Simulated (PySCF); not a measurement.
Compound: C₂H₁₁NSi₂.
Structure used (PBE0-D3(BJ)/def2-SVP), in Å, numbered top down from 1:
```xyz
16
C2H11NSi2 angstrom
C     -1.7142   -1.2594   -0.2994
Si    -0.8185    0.0117    0.7679
C     -0.9658    1.7306   -0.0042
Si     1.4392   -0.6060    0.9133
N      2.0415   -0.5988   -0.7263
H     -1.2181   -1.3308   -1.2801
H     -2.7681   -0.9823   -0.4584
H     -1.6850   -2.2573    0.1645
H     -1.4217    0.0443    2.1421
H     -0.4386    2.4870    0.5973
H     -0.5369    1.7418   -1.0191
H     -2.0221    2.0329   -0.0829
H      2.1807    0.2798    1.8830
H      1.5938   -2.0045    1.4274
H      2.9566   -0.9968   -0.9132
H      1.9235    0.2505   -1.2693
```

The computed photoelectron lines, unassigned: C 1s: 289.89 eV; N 1s: 404.50 eV; Si 1s: 1845.56 (area 1), 1846.07 (area 1) eV; Si 2p3/2: 105.85 (area 1), 106.27 (area 1) eV.

Method: PySCF, delta-SCF UKS SCAN, pcX-2 on the ionised atom, pcseg-1 elsewhere, spin-free X2C. One conformer (not necessarily the lowest) at the PBE0-D3(BJ)/def2-SVP geometry, without solvent, vibrations or thermal averaging.

Question: Which silicon gives which Si 1s line?

Answer: 1845.56 eV: Si2 (SiH silicon); 1846.07 eV: Si4 (SiH2 silicon). The listed Si 1s values span 0.51 eV, from Si2 (bonded to 2 C, H and Si) to Si4 (bonded to N, 2 H and Si).

Question: Order the silicon atoms by Si 2p3/2 binding energy.

Answer: 105.85 eV: Si2 (SiH silicon); 106.27 eV: Si4 (SiH2 silicon). The listed Si 2p3/2 values span 0.42 eV, from Si2 (bonded to 2 C, H and Si) to Si4 (bonded to N, 2 H and Si).

Bonded neighbours of each site: C1/C3: 3 H and Si; Si2: 2 C, H and Si; Si4: N, 2 H and Si; N5: 2 H and Si.

Question: Which photon wavelength matches the Si 1s of Si2 threshold?

Answer: λ = hc/E = 12398.42 eV Å / 1845.56 eV = 6.718 Å.

Topologically equivalent atoms share the value of their first member; where this conformer doesn't relate them by symmetry, their own values could differ. Spin–orbit and ligand-field terms were added within each 2p shell after the spin-free SCF. 2p1/2 minus 2p3/2 (ligand field included): Si 0.62 eV.

Timing: the PySCF run behind this (16 atoms in its input) took 41 s of wall time on one thread of Arm Neoverse V2, with a peak memory of 0.68 GiB. The host was shared with other jobs, which can slow a run.
